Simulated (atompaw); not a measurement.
**Logarithmic derivatives: thallium, PAW (atompaw)**

* Element: Tl
* Generator: atompaw 4.2.0.5
* Type: PAW
* Functional: PBE
* Relativity: scalar-relativistic
* Frozen core: [Xe] 4f14 5d10
* Valence charge: 3
* Reference configuration: 6s1 6p2
* Partial waves: 6s (bound); 6s channel at 1.15 Ry; 6p (bound); 6p channel at 1.9 Ry; 6d channel at 0.3 Ry
* Local potential: troulliermartins scheme with l = 3 at 1 Ry, radius 2.20 bohr
* Core correction: smooth core density matched at 1.50 bohr
* Augmentation charge: sinc compensation charge, radius 2.40 bohr; PAW radius 2.90 bohr; waves and projectors: bloechl

The phase is arctan(r·u′/u) with u = r·R(r), unwrapped; energies in Ry, scanned from -3 to 5 Ry. A pole is an energy at which the radial function vanishes at the test radius. The pseudo phase is shifted by a multiple of π to meet the all-electron one at the reference energy, and phase errors are pseudo minus all-electron; the curves can meet again beyond the range given. Levels narrower than the energy grid can be missing from the lists of poles.

Task: For each channel, where are the poles, and over which energies does the pseudopotential scatter like the atom?

Result:

```csv
channel,radius (bohr),reference energy (Ry),"poles, all-electron","poles, pseudo",unbroken range about the reference energy with phases within 0.05 rad,phase error 1 Ry above the reference energy (rad)
s,2.91,-0.79,0.07,0.07,below 2.8,+0.000
p,2.91,-0.23,1.48,"1.47, 3.06",below 3.0,-0.000
d,2.91,0.30,"-1.18, 3.81","0.72, 3.81",-0.6 to 0.5,-2.375
```

Note: ghost state, extra bound levels that the all-electron valence spectrum of the same l lacks: s at -47.1 eV. A true bound ghost makes a file unfit for plane-wave use.

Phases in the s channel:

| E (Ry) | all-electron | pseudo |
| --- | --- | --- |
| -3.00 | 1.321 | 1.334 |
| -2.76 | 1.302 | 1.311 |
| -2.52 | 1.278 | 1.284 |
| -2.28 | 1.245 | 1.251 |
| -2.04 | 1.200 | 1.204 |
| -1.80 | 1.129 | 1.133 |
| -1.56 | 1.005 | 1.009 |
| -1.32 | 0.740 | 0.744 |
| -1.08 | 0.050 | 0.052 |
| -0.84 | -0.862 | -0.862 |
| -0.60 | -1.260 | -1.260 |
| -0.36 | -1.429 | -1.428 |
| -0.12 | -1.521 | -1.521 |
| 0.12 | -1.582 | -1.581 |
| 0.36 | -1.627 | -1.627 |
| 0.60 | -1.666 | -1.666 |
| 0.84 | -1.701 | -1.701 |
| 1.08 | -1.736 | -1.736 |
| 1.32 | -1.774 | -1.774 |
| 1.56 | -1.818 | -1.818 |
| 1.80 | -1.873 | -1.872 |
| 2.04 | -1.947 | -1.945 |
| 2.28 | -2.056 | -2.051 |
| 2.52 | -2.235 | -2.222 |
| 2.76 | -2.558 | -2.525 |
| 3.00 | -3.115 | -3.049 |
| 3.24 | -3.707 | -3.642 |
| 3.48 | -4.072 | -4.028 |
| 3.72 | -4.269 | -4.240 |
| 3.96 | -4.386 | -4.365 |
| 4.20 | -4.462 | -4.446 |
| 4.44 | -4.515 | -4.503 |
| 4.68 | -4.555 | -4.545 |
| 4.92 | -4.586 | -4.578 |

Run time: the atompaw run behind this took 6.9 s of wall time on one thread (processor not recorded).
